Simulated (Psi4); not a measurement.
CaCl2, singlet, at a GFN2-xTB geometry (such geometries of metal compounds can be far from the true shape).

Psi4 was given this input:
```
memory 2 GB

molecule {
0 1
Ca    0.20833325   -0.77248415   -0.00231624
Cl    1.27221329    0.83465715   -1.36523888
Cl   -1.51731124    0.07414773    1.36796387
}

set {
  basis 6-31g*
  reference uhf
}

energy('scf')
print_variables()
```

Task: What does this run give for the total energy, number of basis functions?

Result: 
```json
{
 "total_energy": "-1595.8254 Eh",
 "number_of_basis_functions": "61"
}
```
